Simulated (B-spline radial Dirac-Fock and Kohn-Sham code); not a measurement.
Auger decay of the 3p1/2 hole in Es⁺

System: einsteinium as Es⁺ in the configuration [Rn] 5f11 6d1 (not the ground configuration).

Input of the calculation (task.json; shells as n, l, electrons):

```json
{"items": [{
  "Z": 99,
  "q": 1,
  "cfg": [[1, 0, 2], [2, 0, 2], [2, 1, 6], [3, 0, 2], [3, 1, 6], [3, 2, 10], [4, 0, 2], [4, 1, 6], [4, 2, 10], [4, 3, 14], [5, 0, 2], [5, 1, 6], [5, 2, 10], [5, 3, 11], [6, 0, 2], [6, 1, 6], [6, 2, 1]],
  "A": 252,
  "rrms": 5.8505,
  "do": ["binding", "quiet", "decay"],
  "holes": ["K", "L1", "L2", "L3", "M1", "M2", "M3", "M4", "M5", "N1", "N2", "N3", "N4", "N5", "N6", "N7"]
}]}
```

Command: `python xray_run.py task.json out`

Level of theory: one-electron (LDA, Dirac) transition rates at Dirac-Fock energies; a radial B-spline solver. Kinetic energies are configuration averages from the vacuum level; the two-hole energies are estimated from single-hole states.

```csv
transition,kinetic energy (eV),width (meV),share (%)
M2-M4N2,192.8,853,5.5
M2-M3N5,273.1,330,2.1
M2-M5N2,440.6,960,6.1
M2-M4N3,551.9,451,2.9
M2-M3N6,–,466,3.0
M2-M3N7,–,360,2.3
M2-M4N5,921.5,523,3.3
M2-M4N6,–,2680,17.2
M2-M4N7,–,4260,27.2
M2-M4O7,1920.2,293,1.9
```

A dash stands for an energy that rests on an unreliable hole state.

Coster-Kronig rates are the weakest part of this model and often come out 1.5 to 2.5 times too large. The listed channels hold 71 % of the non-radiative rate. Summed by principal shells, of 15.6 eV in all: MMN 75.9 %, MMO 10.8 %, MNN 9.0 %, MNO 2.8 %, MMP 0.9 %, MNP 0.3 %.
